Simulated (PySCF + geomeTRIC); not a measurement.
Species: C$_{2}$H$_{3}$O$_{2}$, SMILES `CC(=O)[O-]` (charge -1, multiplicity 1).

Give a relaxed geometry from PBE-D3(BJ)/def2-TZVPD (PySCF + geomeTRIC).

One answer among several that fit: the end point of this relaxation (other conformers can exist; outside a Z-matrix the atoms follow the SMILES, hydrogens last).
Bonds (Å): C1–C2 1.566, C1–H5 1.102, C1–H6 1.100, C1–H7 1.103, C2–O3 1.264, C2–O4 1.264. Bond angles (°): C2–C1–H5 109.5, C2–C1–H6 111.9, C2–C1–H7 109.5, H5–C1–H6 109.4, H5–C1–H7 106.9, H6–C1–H7 109.4, C1–C2–O3 116.3, C1–C2–O4 114.8, O3–C2–O4 128.9.
